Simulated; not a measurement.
Two members of one family (Sn nanocrystals, cubic, H-capped), computed with an electronic-structure code in the gas phase; def2 core potentials for Sn, no spin–orbit coupling. Binding counts from free atoms in the multiplicity of their measured ground term, without zero-point energy. The structures are stationary points that may keep the symmetry of their start.

First: Sn13H20 (singlet, charge 0, PBE-D4/def2-SVP geometry).

```xyz
33

Sn   -2.064   -3.001    2.049
Sn    1.830    4.082    0.818
Sn   -2.388    1.431    1.008
Sn    1.762   -0.442    1.898
Sn    0.947   -3.653   -1.347
Sn    0.749    0.867   -2.364
Sn   -3.088   -1.676   -2.261
Sn    2.954    2.061    2.417
Sn   -0.979   -0.450    2.560
Sn   -1.791   -3.620   -0.686
Sn    1.930    3.387   -1.905
Sn   -1.996    0.867   -1.723
Sn    2.049   -1.111   -0.828
H    -3.742   -3.036    2.503
H    -1.248   -4.200    3.005
H     2.667    5.583    1.080
H     0.178    4.326    1.284
H    -4.083    1.320    1.376
H    -1.878    3.047    1.384
H     2.555   -1.657    2.864
H     1.780   -4.861   -0.414
H     1.162   -4.060   -3.023
H     0.910    0.466   -4.054
H    -4.794   -1.677   -1.923
H    -2.899   -2.064   -3.944
H     2.798    2.463    4.101
H     4.654    1.958    2.073
H    -1.162   -0.064    4.250
H    -2.489   -5.185   -1.002
H     1.146    4.601   -2.871
H     3.592    3.331   -2.406
H    -2.811    2.070   -2.689
H     3.747   -1.104   -1.230
```

```
            level  HOMO (eV)  LUMO (eV)  gap (eV)  binding per atom (eV)
  PBE-D4/def2-SVP      -5.94      -2.57      3.38                   2.41
 PBE-D4/def2-TZVP      -6.00      -2.69      3.31                   2.42
 PBE0-D4/def2-SVP      -6.80      -1.82      4.99                   2.41
PBE0-D4/def2-TZVP      -6.82      -1.91      4.91                   2.42
```

Second: Sn19H28 (singlet, charge 0, PBE-D4/def2-SVP geometry).

Cartesian coordinates in Å:
```
Sn -1.654 3.800 2.584
Sn 0.874 0.630 4.765
Sn -3.831 2.715 -1.342
Sn -1.223 -0.427 0.796
Sn -3.470 -1.532 -3.076
Sn 0.202 1.314 -3.177
Sn -0.934 -4.711 -0.891
Sn 2.367 2.391 0.732
Sn 2.725 -1.851 -0.999
Sn 1.230 -3.632 3.025
Sn -2.654 4.793 0.148
Sn 0.105 1.615 2.230
Sn 2.495 -1.663 4.588
Sn 1.630 3.333 -1.821
Sn -2.084 0.526 -1.723
Sn 0.466 -2.672 0.478
Sn -1.920 -3.860 -3.385
Sn 1.984 -0.843 -3.526
Sn 4.116 0.216 0.320
H -0.852 5.060 3.475
H -2.991 3.267 3.559
H -0.567 0.232 5.651
H 1.683 1.884 5.660
H -5.234 2.146 -0.489
H -4.383 3.303 -2.883
H -2.629 -0.918 1.708
H -4.891 -1.925 -2.153
H -4.020 -0.951 -4.620
H -0.302 1.909 -4.737
H -2.274 -5.208 0.098
H 0.093 -6.102 -1.080
H 3.206 3.653 1.596
H 3.784 -3.221 -1.209
H -0.202 -4.169 3.853
H 2.257 -5.023 2.844
H -3.813 6.055 0.444
H -1.354 5.488 -0.765
H 2.838 -2.283 6.176
H 4.010 -1.238 3.860
H 0.690 4.789 -1.704
H 3.068 3.711 -2.722
H -0.588 -3.523 -4.443
H -2.863 -5.120 -4.123
H 1.279 -2.085 -4.514
H 3.408 -0.272 -4.345
H 4.786 -0.339 1.822
H 5.439 0.736 -0.681
```

**Question.** Estimate the same table for the second.

**Answer.** 
```csv
level,HOMO (eV),LUMO (eV),gap (eV),binding per atom (eV)
PBE-D4/def2-SVP,-5.78,-2.93,2.85,2.44
PBE-D4/def2-TZVP,-5.84,-3.05,2.79,2.45
PBE0-D4/def2-SVP,-6.58,-2.27,4.32,2.43
PBE0-D4/def2-TZVP,-6.60,-2.35,4.26,2.45
```

Wall-clock times with 33 to 47 atoms in the input: PBE-D4/def2-TZVP single point (5 runs), 11 to 26 s each; PBE0-D4/def2-TZVP single point (5 runs), 7 to 39 s each; PBE-D4/def2-SVP single point (4 runs), 6.5 to 30 s each; PBE0-D4/def2-SVP single point (5 runs), 8.5 to 52 s each; PBE-D4/def2-SVP relaxation (2 runs), 35 to 68 s each. They ran on one NVIDIA H100 GPU, with 2 to 5 threads of AMD EPYC 7R13. Launch command of the longest: `dft run in.yaml --threads 5 --pin off --events-out ev --progress --plain --max-ram 66560MiB --backend cuda --devices 0, --max-vram 37GiB`. The times give a sense of scale, and aren't a controlled comparison. The hosts and some GPUs were shared, and the program was a development build.
